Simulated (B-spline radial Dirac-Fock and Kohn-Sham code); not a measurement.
## Binding energies of Ac⁸⁰⁺

System: Ac⁸⁰⁺, configuration 1s2 2s2 2p5; nuclear rms radius 5.6697 fm (A = 227).

Level of theory: relaxed Dirac-Fock hole states (ΔSCF) with Breit and QED corrections and a finite nucleus; a radial atomic solver. No correlation. Energies are counted from the vacuum level.

All terms are in eV, carry their sign (relaxation lowers the binding energy) and add up to the binding energy; ⟨r⟩ is the mean radius of the orbital in the initial state.

| subshell | −ε (Koopmans) | relaxation | Gaunt | retardation | self-energy | vacuum polarisation | binding energy | ⟨r⟩ (bohr) |
| --- | --- | --- | --- | --- | --- | --- | --- | --- |
| K | 116179.7 | -23.81 | -426.27 | 32.47 | -301.05 | 71.61 | 115532.6 | 0.014 |
| L1 | 27932.7 | -2.63 | -49.89 | 3.23 | -50.56 | 11.46 | 27844.3 | 0.058 |
| L2,3 | 25089.8 | -3.19 | -63.42 | 11.49 | -5.33 | 0.32 | 25029.6 | 0.057 |

For the deepest level, K (1s), the Breit terms make up -0.341 % of the binding energy, QED -0.199 % and orbital relaxation -0.021 %.

Going to the tabulated ground configuration of the next ion removes an electron from L2,3 (2p), computed at 25029.6 eV. NIST lists 23890 ± 150 eV as the ionisation energy of this species (theoretical), -1139.63 eV from the computed value. Where a p, d or f shell is open in either ion the computed value averages over both j values and all terms, while the table refers to the lowest levels; that difference holds spin-orbit splitting (largest in heavy or highly charged ions), term energies where several electrons share open shells, and correlation, and it can reach 10 % or more.
